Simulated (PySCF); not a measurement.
Job file and geometry (Å, from GFN2-xTB) of an NMR shielding run on `N#C[C@H]1CC[SiH2]/C1=C/Cl`, C$_{6}$H$_{8}$ClNSi, PySCF, GIAO PBE0/pcSseg-1 NMR shielding, non-relativistic, gas phase; density fitting, a coarse starting grid and PySCF grid level 2 are the driver's defaults:

```
$ OMP_NUM_THREADS=1 python probes_run.py task.json out

{"job": {"kind": "nmr", "xc": "PBE0", "basis": "pcSseg-1"}, "charge": 0, "multiplicity": 1}
N     -0.795193    -0.370932     2.867436
C     -0.262869    -0.566611     1.874684
C      0.392354    -0.790598     0.607131
C     -0.608614    -1.355281    -0.413455
C     -1.545542    -0.227832    -0.852045
Si    -0.416320     1.294607    -1.051407
C      0.883527     0.547828     0.102696
C      2.037639     1.082919     0.460724
Cl     3.157099     0.334754     1.548071
H      1.226233    -1.481477     0.777205
H     -1.162400    -2.193155     0.015835
H     -0.046503    -1.723269    -1.274591
H     -2.090874    -0.511463    -1.749777
H     -2.287490    -0.050364    -0.072070
H     -0.985373     2.539232    -0.542068
H      0.119888     1.444263    -2.406300
H      2.377440     2.039410     0.098020
```

Question: What does the program print?

Answer: 
```
coarse grid: 15792 points
cycle   1  E = -1037.0623187087  dE =  1.254e+00  |g| = 5.140e-01  |ddm| = 3.964e+00
cycle   2  E = -1036.9344241614  dE =  1.279e-01  |g| = 9.282e-01  |ddm| = 1.219e+00
cycle   3  E = -1037.1235664302  dE = -1.891e-01  |g| = 1.603e-01  |ddm| = 7.909e-01
cycle   4  E = -1037.1284103058  dE = -4.844e-03  |g| = 6.736e-02  |ddm| = 1.666e-01
cycle   5  E = -1037.1293476724  dE = -9.374e-04  |g| = 2.430e-02  |ddm| = 7.810e-02
cycle   6  E = -1037.1294899534  dE = -1.423e-04  |g| = 5.521e-03  |ddm| = 2.567e-02
cycle   7  E = -1037.1294973031  dE = -7.350e-06  |g| = 1.369e-03  |ddm| = 6.221e-03
final grid: 144888 points
cycle   8  E = -1037.1819157647  dE = -3.695e-05  |g| = 7.856e-03  |ddm| = 3.248e-02
cycle   9  E = -1037.1819073166  dE =  8.448e-06  |g| = 9.545e-03  |ddm| = 1.651e-02
cycle  10  E = -1037.1819309014  dE = -2.358e-05  |g| = 1.374e-03  |ddm| = 1.025e-02
cycle  11  E = -1037.1819311725  dE = -2.711e-07  |g| = 7.939e-04  |ddm| = 1.785e-03
cycle  12  E = -1037.1819313071  dE = -1.346e-07  |g| = 1.098e-04  |ddm| = 5.693e-04
cycle  13  E = -1037.1819313095  dE = -2.346e-09  |g| = 4.774e-05  |ddm| = 1.599e-04
cycle  14  E = -1037.1819313100  dE = -5.139e-10  |g| = 1.430e-05  |ddm| = 5.346e-05
converged SCF energy = -1037.1819313100

GIAO shielding tensors (ppm)
atom      isotropic    diamagn.    paramagn.     s11        s22        s33       span
  0 N      -31.550     340.378    -371.927   -208.616   -175.216    289.182    497.798
  1 C       62.999     261.579    -198.580    -59.916    -45.155    294.066    353.982
  2 C      151.060     246.809     -95.749    139.665    153.687    159.827     20.162
  3 C      152.459     246.564     -94.106    130.354    157.433    169.588     39.234
  4 C      176.618     252.185     -75.567    157.959    175.981    195.915     37.956
  5 Si     389.787     880.328    -490.540    345.009    382.406    441.947     96.938
  6 C       43.449     261.018    -217.569    -55.757     49.812    136.292    192.049
  7 C       43.774     249.512    -205.738    -61.659     75.158    117.823    179.482
  8 Cl     677.553    1146.294    -468.742    418.060    731.489    883.109    465.049
  9 H       27.885      29.628      -1.743     23.710     27.220     32.725      9.015
 10 H       29.276      29.582      -0.305     24.128     27.503     36.199     12.071
 11 H       29.972      30.524      -0.553     24.976     28.355     36.584     11.608
 12 H       30.520      29.058       1.462     25.513     27.335     38.711     13.198
 13 H       30.039      30.616      -0.577     25.720     27.773     36.624     10.904
 14 H       27.043      28.745      -1.702     23.850     24.625     32.654      8.804
 15 H       27.209      28.667      -1.458     23.520     25.070     33.037      9.517
 16 H       25.156      29.229      -4.072     19.330     27.321     28.817      9.487
```

Question: Turn these shieldings into chemical shifts. Chemical shifts δ = σref − σ; ¹⁵N (σ = 267.73 ppm) against NH3; TMS for ¹³C (σ = 186.93 ppm) and ²⁹Si (σ = 349.16 ppm) and ¹H (σ = 31.72 ppm); HCl for ³⁵Cl (σ = 949.78 ppm), all at this level.

Answer: Averaging equivalent atoms: N 0: 299.3; C 6: 143.5; C 7: 143.2; C 1: 123.9; C 2: 35.9; C 3: 34.5; C 4: 10.3; Si 5: -40.6; Cl 8: 272; H 16: 6.56; H 14: 4.67; H 15: 4.51; H 9: 3.83; H 10: 2.44; H 11: 1.75; H 13: 1.68; H 12: 1.20 ppm. Experimental scales use liquid or dissolved standards, which lie at an offset from isolated NH3 (liquid NH3: subtract about 20 ppm). Unscaled 15N shifts of sp2 nitrogen come out 20 to 40 ppm too high even then.

Size and cost of the density-fitted run: 207 basis functions, 77 s wall time on 1 thread of an Arm Neoverse N1, shared host; peak memory 0.92 GiB.
